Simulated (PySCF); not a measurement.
## A survey of 17O NMR shifts

Calculated, not measured (PySCF): NMR shieldings at PBE0/pcSseg-1/GIAO, structure optimised with GFN2-xTB. One computed conformer, non-relativistic, fast rotation and ring inversion assumed for equivalent nuclei, no solvent model.

Shieldings were converted by a linear fit to measured shifts: 17O (scatter 10.7 ppm rms, 12.2 ppm with the 3 outliers that the fit left out vs liquid water, solution or neat liquid). Occasional misses reach two or three times the rms, and more in compound classes unlike the fitted ones.

(1) Give the 17O shifts of `CC(=O)O/C=C(/C)C(Cl)Cl`, `CC#CP1(=O)CCOCC1`, `CCP(=O)(CC)COC`, `CC[C@@H](C)[P@](=O)(O)CC`, `C=C[C@@H]1C[P@]1(=O)CC(C)=O`.

(2) Order these by 17O shift, lowest first.
A. CC(C)(C)OCC(F)=C(F)F
B. CC(C)[C@@H](F)[C@](C)(F)C(=O)F
C. C[C@@H]1CCC[C@@H]1OC(F)(F)F
D. OCC(F)(F)F

Results:

(1) 
| compound | environment | δ (ppm) |
| --- | --- | --- |
| [CH3:1][C:2](=[O:3])[O:4]/[CH:5]=[C:6](/[CH3:7])[CH:8]([Cl:9])[Cl:10] | O3: ester carbonyl oxygen | 369.8 |
| [CH3:1][C:2](=[O:3])[O:4]/[CH:5]=[C:6](/[CH3:7])[CH:8]([Cl:9])[Cl:10] | O4: ester alkoxy oxygen | 190.9 |
| [CH3:1][C:2]#[C:3][P:4]1(=[O:5])[CH2:6][CH2:7][O:8][CH2:9][CH2:10]1 | O5: P=O oxygen | 66.0 |
| [CH3:1][C:2]#[C:3][P:4]1(=[O:5])[CH2:6][CH2:7][O:8][CH2:9][CH2:10]1 | O8: ether oxygen | 9.5 |
| [CH3:1][CH2:2][P:3](=[O:4])([CH2:5][CH3:6])[CH2:7][O:8][CH3:9] | O4: P=O oxygen | 38.1 |
| [CH3:1][CH2:2][P:3](=[O:4])([CH2:5][CH3:6])[CH2:7][O:8][CH3:9] | O8: ether oxygen | -28.5 |
| [CH3:1][CH2:2][C@@H:3]([CH3:4])[P@:5](=[O:6])([OH:7])[CH2:8][CH3:9] | O6: P=O oxygen | 99.5 |
| [CH3:1][CH2:2][C@@H:3]([CH3:4])[P@:5](=[O:6])([OH:7])[CH2:8][CH3:9] | O7: oxygen bonded to P, H | 55.4 |
| [CH2:1]=[CH:2][C@@H:3]1[CH2:4][P@:5]1(=[O:6])[CH2:7][C:8]([CH3:9])=[O:10] | O10: ketone oxygen | 592.1 |
| [CH2:1]=[CH:2][C@@H:3]1[CH2:4][P@:5]1(=[O:6])[CH2:7][C:8]([CH3:9])=[O:10] | O6: P=O oxygen | 16.8 |

(2) D (-27.0 ppm, alcohol oxygen), A (43.1 ppm, ether oxygen), C (83.0 ppm, ether oxygen), B (375.3 ppm, carbonyl oxygen).

Time and hardware: 9 timed runs behind this (PBE0/pcSseg-1 NMR shielding; inputs of 9 to 24 atoms) needed 8 s to 3.3 min of wall time each (median 69 s), on one thread of various AMD EPYC, Arm Neoverse and Intel Xeon processors (where recorded). Some hosts were shared with other jobs, which can slow a run.
